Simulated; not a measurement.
All-electron atom: At12+ in [Xe] 4f14 5d5.

Calculated with a radial shooting solver on a logarithmic mesh with Libxc functionals: Dirac Kohn-Sham, PBEsol, spin-unpolarised, spherical densities, finite nucleus; open shells fill j = l - 1/2 first; Fermi nuclear charge, rms radius 5.5391 fm.

Energy parts (hartree):
| part | energy |
|---|---|
| total | -22870.7306 |
| kinetic | 26968.1287 |
| electron-nucleus | -57605.8635 |
| Hartree | 8168.8844 |
| exchange-correlation | -401.8802 |

Orbitals (lengths in bohr, moments of r in powers of bohr; r(max) is where P^2 peaks; r(90%) holds 90 % of the orbital's charge):
orbital  occ.  eigenvalue (hartree)  r(90%)    r(max)  <1/r>
1s1/2       2             -3522.516  0.0281  0.009304  107.1
2s1/2       2             -644.4610   0.100   0.05458  26.66
2p1/2       2             -620.4537  0.0872   0.03965  26.63
2p3/2       4             -524.9616  0.0995   0.04771  20.80
3s1/2       2             -163.0312   0.244    0.1536  9.765
3p1/2       2             -152.0746   0.235    0.1428  9.681
3p3/2       4             -130.5410   0.259    0.1590  8.149
3d3/2       4             -112.5670   0.233    0.1230  8.052
3d5/2       6             -108.0350   0.239    0.1274  7.720
4s1/2       2             -44.19122   0.520    0.3439  4.167
4p1/2       2             -39.36732   0.527    0.3407  4.060
4p3/2       4             -33.97250   0.576    0.3731  3.531
4d3/2       4             -26.11628   0.593    0.3628  3.342
4d5/2       6             -25.10747   0.609    0.3725  3.226
4f5/2       6             -14.85798   0.646    0.3244  2.922
4f7/2       8             -14.61604   0.654    0.3287  2.878
5s1/2       2             -14.13547    1.09    0.7300  1.818
5p1/2       2             -12.35269    1.15    0.7568  1.715
5p3/2       4             -11.14332    1.24    0.8249  1.536
5d3/2       4              -8.45923    1.41    0.9037  1.347
5d5/2       1              -8.26788    1.44    0.9251  1.311

The highest occupied level is 5d5/2 at -224.98 eV. The electron density at the nucleus is 3.498e+06 e/bohr^3. For comparison, the ionisation energy in NIST's Atomic Spectra Database is 236 eV (theoretical). In exact Kohn-Sham theory the highest level is minus the ionisation energy, but local and semilocal functionals leave it too shallow, through self-interaction and a potential that decays too fast; potentials with the right tail come closer. Summed over all electrons, <r^2> = 18.29 bohr^2, which gives a Langevin (diamagnetic) susceptibility term of -14.5 x 10^-6 cm^3/mol. The density falls to 0.001 e/bohr^3 at r = 2.20 bohr.

Beside tabulated values, note that spin-unpolarised runs miss the spin-polarisation part of the exchange energy of open shells.

Run time: the calculation behind this took 0.14 s on one thread (processor not recorded).
